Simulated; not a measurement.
```xyz
11

C     1.3290    1.1070    0.1213
Si    0.2573   -0.2605    0.7792
F    -0.4544    0.2244    2.1405
Si   -1.4616   -0.8382   -0.7244
F    -0.7718   -1.2631   -2.1164
H     0.7425    2.0038   -0.0906
H     2.1134    1.3660    0.8363
H     1.8070    0.7858   -0.8087
H     1.0821   -1.4520    1.1179
H    -2.2805   -1.9859   -0.2539
H    -2.3629    0.3126   -1.0013
```

The species carries charge 0 and has multiplicity 1.

Q: List the r2SCAN/def2-TZVPP orbital energies in eV. (Best estimate.)

A: the program gave: Occupied: -1791.91, -1791.87, -666.12, -666.06, -273.04, -142.28, -142.22, -97.20, -97.15, -97.11, -97.10, -97.06, -97.04, -31.19, -31.13, -18.65, -14.52, -13.42, -11.52, -11.48, -11.24, -11.08, -10.94, -10.53, -10.51, -10.20, -8.71, -8.27, -7.15. Lowest empty: -1.53, -0.36, 0.86, 1.05, 1.37, 1.59, 2.40, 2.81.
